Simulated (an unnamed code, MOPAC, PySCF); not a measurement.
Positional isomers: thiophene fluoro+boryl. All species are isolated molecules in the gas phase. One relaxed conformer stands for each flexible species; it need not be the lowest. Strings in code marks are SMILES.

Quantity: electronic energy of isomers of C4H4BFS relative to `Bc1sccc1F`, in eV. The restricted reference of `Bc1ccc(F)s1`, `Bc1ccsc1F`, `Bc1csc(F)c1`, `Bc1cscc1F` and `Bc1sccc1F` is unstable towards unrestricted orbitals. Semi-empirical values (MOPAC) are differences of heats of formation.

Level 1: M06-2X/6-31G* // B3LYP-D3(BJ)/def2-SVP (PySCF)
Level 2: frozen-core MP2/6-31G* // B3LYP-D3(BJ)/def2-SVP (PySCF)
Level 3: HF/cc-pVTZ // B3LYP-D3(BJ)/def2-SVP (unnamed code)
Level 4: PM3 // B3LYP-D3(BJ)/def2-SVP (MOPAC)

| species | level 2 | level 3 | level 4 |
|---|---|---|---|
| `Bc1ccsc1F` | 0.340 | 0.293 | 0.52 |
| `Bc1cscc1F` | 0.206 | 0.150 | 0.166 |
| `Bc1ccc(F)s1` | 0.186 | 0.171 | 0.271 |
| `Bc1csc(F)c1` | 0.400 | 0.358 | 0.46 |

What does level 1 give for each, and how far do the other levels lie from it on average?


- `Bc1ccsc1F`: 0.299
- `Bc1cscc1F`: 0.175
- `Bc1ccc(F)s1`: 0.187
- `Bc1csc(F)c1`: 0.379
Mean absolute difference from level 1, which has limits of its own, over these rows (drawn at random from the members that have all these levels): level 2 0.024 eV, level 3 0.017 eV, level 4 0.097 eV.
